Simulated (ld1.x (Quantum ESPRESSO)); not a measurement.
## rhodium: excitation energies, all-electron against PAW

* Element: Rh (Z = 45)
* Generator: ld1.x (Quantum ESPRESSO) 7.5
* Type: PAW
* Functional: BLYP
* Relativity: scalar-relativistic
* Frozen core: [Ar] 3d10 4s2
* Valence charge: 15
* Reference configuration: 4p6 4d8 5s1 5p0
* Partial waves: 5s (bound): rcut 2.15, rcutus 2.60 bohr; 5s channel at 1.25 Ry: rcut 2.15, rcutus 2.60 bohr; 4p (bound): rcut 1.45, rcutus 1.80 bohr; 5p (bound, empty): rcut 1.45, rcutus 1.80 bohr; 4d (bound): rcut 1.10, rcutus 1.30 bohr; 4d channel at 1.9 Ry: rcut 1.10, rcutus 1.30 bohr
* Local potential: all-electron potential smoothed inside 1.30 bohr (lloc = -1)
* Core correction: Bessel-smoothed model core inside 0.95 bohr
* Augmentation charge: BESSEL, radius 0.80 bohr

Energies are relative to the spin-unpolarised reference configuration 4p6 4d8 5s1 5p0; without spin polarisation the order of configurations can differ from experiment.

Its overlap operator is not positive definite in a basis up to 400 Ry (lowest eigenvalue p -0.20), so the file is unfit for use: the generalised eigenproblem breaks down once the basis is large enough, and its test numbers describe a broken file.

```tsv
valence configuration	charge	ΔE all-electron (eV)	error AE − PS (meV)
4p6 4d8 5s0 5p0	+1	7.548	+5.1
4p6 4d7 5s0 5p0	+2	26.988	+2.5
4p6 4d6 5s0 5p0	+3	59.387	-9.8
4p6 4d7 5s1 5p1	0	6.493	+3.5
4p6 4d9 5s0 5p0	0	-0.783	+3.2
4p5 4d8 5s1 5p0	+1	56.500	-15
4p6 4d7 5s1 5p0	+1	11.003	+1.3
```

Levels in the configuration 4p6 4d7 5s0 5p0:

```
level  all-electron (eV)  pseudo (eV)
   4p            -71.129      -71.140
   4d            -25.653      -25.659
```

Note: ghost state, extra bound levels that the all-electron valence spectrum of the same l lacks: s at -313.6 eV (p not tested). A true bound ghost makes a file unfit for plane-wave use.

Time and hardware: the run behind this needed 2.6 s on one thread (processor not recorded).
